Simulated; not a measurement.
Reactions of F2H4OSi2, SMILES `O[Si](F)(F)[SiH3]`.

Program: an electronic-structure code. Geometries: PBE0-D4/def2-TZVP. ΔE: electronic, gas phase. CCSD(T)/CBS adds triple-zeta CCSD(T) − MP2 to the extrapolated MP2 energy (def2 sets, frozen cores). Small cases extrapolate CCSD(T) itself. Functionals use def2-TZVPP. Elements past krypton have def2 core potentials. For Te outer-core shells are correlated without core-valence functions, which leaves a few kJ/mol of doubt a bond. One conformer a species, not always the lowest.

```csv
reaction,CCSD(T)/CBS(def2) (kJ/mol)
`O[Si](F)(F)[SiH3]` → `O[Si]F` + `F[SiH3]`,165
`O[Si](F)(F)[SiH3]` + `O[SiH](O)O` → `O[SiH](O)O[Si](O)(F)F` + SiH₄,?
`O[Si](F)(F)[SiH3]` + `C=N` → `N=C[Si](O)(F)[SiH3]` + H–F,157
`O[Si](F)(F)[SiH3]` + H₂Te → `[SiH3][TeH]` + `O[SiH](F)F`,-71
`O[Si](F)(F)[SiH3]` + `NC(N)O` → `NC(O)N[SiH3]` + `O[SiH](F)F`,?
`O[Si](F)(F)[SiH3]` + BH₃ → `B[Si](F)(F)[SiH3]` + H₂O,147
`O[Si](F)(F)[SiH3]` + H₂O → `O[Si](O)(F)[SiH3]` + H–F,42
`O[Si](F)(F)[SiH3]` + `[SiH3]C#CS` → `[SiH3]C#CS[SiH3]` + `O[SiH](F)F`,-72
`O[Si](F)(F)[SiH3]` + NH₃ → `N[Si](O)(F)F` + SiH₄,?
```

(1) Fill in the missing values. (An estimate is asked.)

Largest T1 diagnostic: 0.015, for `O[Si]F`.

Extrapolated directly: `O[Si](F)(F)[SiH3]` → `O[Si]F` + `F[SiH3]`.

## Answers

(1) The calculation gave: `O[Si](F)(F)[SiH3]` + `O[SiH](O)O` → `O[SiH](O)O[Si](O)(F)F` + SiH₄: -149.5 kJ/mol; `O[Si](F)(F)[SiH3]` + `NC(N)O` → `NC(O)N[SiH3]` + `O[SiH](F)F`: -57.4 kJ/mol; `O[Si](F)(F)[SiH3]` + NH₃ → `N[Si](O)(F)F` + SiH₄: -82.7 kJ/mol.

Wall times of runs on species here (2 to 13 atoms): PBE0-D4/def2-TZVPP single point (22 runs), 0.15 to 3.7 s each on 2 to 4 threads, plus one NVIDIA H100 GPU for 2 of the runs; PBE0-D4/def2-TZVP vibrational analysis (19 runs), 0.8 s to 3.2 min each on 2 to 4 threads, plus one NVIDIA H100 GPU for one of the runs. They ran on various AMD EPYC and Arm Neoverse processors (where recorded). Some hosts and some GPUs were shared, so the times are rough. The program was a development build.
